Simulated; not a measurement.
`OB[CH2][AlH2]` and `BCBO` differ in one atom or group.

PBE0-D4/def2-TZVP geometries, multiplicity 1. Each molecule was computed in one conformer, which needn't be the lowest.

| property | `OB[CH2][AlH2]` |
| --- | --- |
| LUMO energy (PBE0/def2-TZVPP) / eV | -1.43 |
| HOMO energy (ωB97M-V/def2-TZVPP) / eV | -10.09 |
| size of the dipole moment (ωB97M-V/def2-TZVPP) / D | 0.99 |
| LUMO energy (B3LYP/def2-TZVPP) / eV | -1.65 |
| size of the dipole moment (PBE/def2-TZVPP) / D | 0.95 |
| HOMO–LUMO gap (PBE0/def2-TZVPP) / eV | 6.46 |

Give the same properties after the change, and the shifts. (Best estimate.)

The program gave:
```
                                          property  `BCBO`  shift
                LUMO energy (PBE0/def2-TZVPP) / eV   -1.53  -0.10
             HOMO energy (ωB97M-V/def2-TZVPP) / eV  -11.00  -0.91
size of the dipole moment (ωB97M-V/def2-TZVPP) / D    1.80   0.81
               LUMO energy (B3LYP/def2-TZVPP) / eV   -1.76  -0.11
    size of the dipole moment (PBE/def2-TZVPP) / D    1.80   0.85
              HOMO–LUMO gap (PBE0/def2-TZVPP) / eV    7.17   0.71
```

With PBE0 the HOMO falls by 0.80 eV and the LUMO falls by 0.10 eV, so the gap widens by about 0.70 eV. PBE moves the HOMO by -0.67 eV and ωB97M-V by -0.91 eV. Dipoles are sizes alone; their direction can turn.

B3LYP here is the variant with VWN-RPA as its local correlation; programs differ in this.

Positive LUMOs are unbound, so they and the gaps depend on the basis.

Wall-clock times of runs on species here (10 atoms): PBE0-D4/def2-TZVPP single point (2 runs), 2.3 to 3.6 s each; B97M-V/def2-TZVPP single point (2 runs), 8.5 to 13 s each; wB97M-V/def2-TZVPP single point (2 runs), 9.5 to 15 s each; PBE0-D4/def2-TZVP relaxation (2 runs), 30 to 91 s each; PBE0-D4/def2-TZVP vibrational analysis (2 runs), 99 s to 2.6 min each. They ran on 2 threads of Arm Neoverse V1 or Arm Neoverse V2. The hosts were shared, and the program was a development build.
